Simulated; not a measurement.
Hs-, configuration [Rn] 5f14 6d7 7s2.

All-electron calculation, scalar-relativistic Kohn-Sham, r2SCAN, spin-unpolarised, spherical densities, finite nucleus; meta-GGA in the generalised Kohn-Sham scheme; Fermi nuclear charge, rms radius 5.97 fm (estimated from 0.836 A^(1/3) + 0.57 fm); hard spherical wall at 2.5 bohr. Program: a radial shooting solver on a logarithmic mesh with Libxc functionals.

Energy parts (eV):
part                       energy
total                 -1157072.43
kinetic                1487506.33
electron-nucleus      -3050386.77
Hartree                 423210.84
exchange-correlation    -17402.82

Orbitals (lengths in bohr, moments of r in powers of bohr):
orbital,occ.,eigenvalue (eV),<r>
1s,2,-174241.9,0.01051
2s,2,-34837.12,0.04407
2p,6,-26824.57,0.04359
3s,2,-9212.473,0.1146
3p,6,-7057.300,0.1231
3d,10,-5640.639,0.1133
4s,2,-2539.871,0.2448
4p,6,-1840.026,0.2717
4d,10,-1297.992,0.2807
4f,14,-780.0602,0.2681
5s,2,-589.3126,0.4895
5p,6,-361.2979,0.5617
5d,10,-167.9345,0.6395
6s,2,-56.1768,1.048
6p,6,-0.7504,1.277
5f,14,8.9422,0.8184
6d,7,47.9619,1.478
7s,2,66.2637,1.585
6f,0,100.8310,1.568
7p,0,107.2756,1.549
7d,0,161.2538,1.491

The highest occupied level is 7s at 66.264 eV. The electron density at the nucleus is 2.82e+07 e/bohr^3 (large components only).

The calculation behind this took 0.22 s on one thread (processor not recorded).
